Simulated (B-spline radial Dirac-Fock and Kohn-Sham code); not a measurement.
# The L2-M23M23 Auger spectrum of Pa⁴⁴⁺

System: Pa⁴⁴⁺, [Kr] 4d10 4f1.

Model: multi-electron Dirac-Fock with separately optimised hole states, Breit and Lamb-shift corrections added in first order. Program: a radial finite-basis atomic code. The two-hole levels come from diagonalising the Coulomb interaction among the jj configurations; intensities are independent-particle Coulomb rates. Kinetic energies are from the vacuum level. No correlation. Open outer shells are spectators and are not coupled to the holes.

```csv
kinetic energy (eV),J,leading jj holes (weight),leading LS term (weight)
8211.4,0,M2M2 (1.00),³P0 (0.65)
9068.4,2,M2M3 (1.00),¹D2 (0.68)
9080.8,1,M2M3 (1.00),³P1 (1.00)
9900.7,0,M3M3 (1.00),¹S0 (0.65)
9925.3,2,M3M3 (1.00),³P2 (0.68)
```

The intensity is shared as follows: 9068.4 eV 48.5 %, 8211.4 eV 27.9 %, 9080.8 eV 22.5 %, 9900.7 eV 0.6 %, 9925.3 eV 0.4 %.

The strongest line, by its leading LS label ¹D2, lies at 9068.4 eV. The mean weight of the leading component is 1.00 in jj and 0.73 in LS coupling, so jj labels describe these levels better.

Values without a named source are computed, but for edge energies of neutral atoms, which are taken from tables.
